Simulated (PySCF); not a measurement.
Several molecules and their computed UV-vis stick spectra, shuffled. Theory: TDDFT B3LYP/def2-SVPD, vertical, gas phase, core orbitals frozen in the response (PySCF). Geometries: PBE0-D3(BJ)/def2-SVP; one conformer of each isolated species. Triplets are in the Tamm–Dancoff approximation. Relativistic effects are left out although some hold elements past zinc.

A. `C1CN[SiH2]N1`
B. `[NH3]->[Al]([F])([F])[F]`
C. `[SiH3][Si@@H]([GeH3])C1=CC=CS1`
D. `CC1=CC=CS1(=O)=O`

Lowest singlet levels (six at most, fewer where fewer were computed) with oscillator strengths:

1. 5.17 eV (f 0.224); 5.47 eV (f 0.023); 5.53 eV (f 0.041); 5.77 eV (f 0.004); 5.88 eV (f 0.007); 5.94 eV (f 0.004); T1 3.61 eV
2. 5.57 eV (f 0.009); 5.64 eV (f 0.005); 5.77 eV (f 0.001); 5.92 eV (f 0.007); 6.73 eV (f 0.003); 6.77 eV (f 0.001); T1 5.35 eV
3. 4.06 eV (f 0.042); 4.52 eV (f 0.000); 5.19 eV (f 0.045); 5.82 eV (f 0.039); 5.83 eV (f 0.007); 6.59 eV (f 0.001); T1 2.60 eV
4. 8.14 eV (f 0.000); 8.47 eV (f 0.132); 8.53 eV (f 0.008 summed over 2 states); 8.84 eV (f 0.050 summed over 2 states); 9.71 eV (f 0.014 summed over 2 states); 9.76 eV (f 0.000); T1 8.08 eV

Question: Which spectrum belongs to which structure?

Answer: 1 = C, 2 = A, 3 = D, 4 = B.
- A: S1 at 5.57 eV, HOMO→LUMO (95%); Löwdin shares by element: HOMO nitrogen 63%, carbon 14% (atoms not listed hold the other 22%); LUMO silicon 36%, hydrogen 35% or more (atoms not listed hold the other 29%); HOMO -6.36 and LUMO 0.24 eV; point group C2.
- B: S1 at 8.14 eV, HOMO→LUMO (99%); Löwdin shares by element: HOMO fluorine 100%; LUMO aluminium 35%, hydrogen 27% or more, nitrogen 16% (atoms not listed hold the other 21%); HOMO -10.23 and LUMO -1.22 eV.
- C: S1 at 5.17 eV, HOMO→LUMO (92%); Löwdin shares by element: HOMO carbon 72% (atoms not listed hold the other 28%); LUMO carbon 53% or more, sulfur 19% (atoms not listed hold the other 28%); HOMO -6.73 and LUMO -1.15 eV.
- D: S1 at 4.06 eV, HOMO→LUMO (97%); Löwdin shares by element: HOMO carbon 78% or more (atoms not listed hold the other 22%); LUMO carbon 74% or more (atoms not listed hold the other 26%); HOMO -7.27 and LUMO -2.57 eV; point group Cs, 1 of its 6 listed states under f = 0.0005.

Time and hardware: 4 timed runs behind this (TDDFT B3LYP/def2-SVPD; inputs of 8 to 18 atoms) took 10 s to 8 min of wall time each, on one thread of Arm Neoverse V2 (where recorded). Some hosts were shared, so the times are rough.
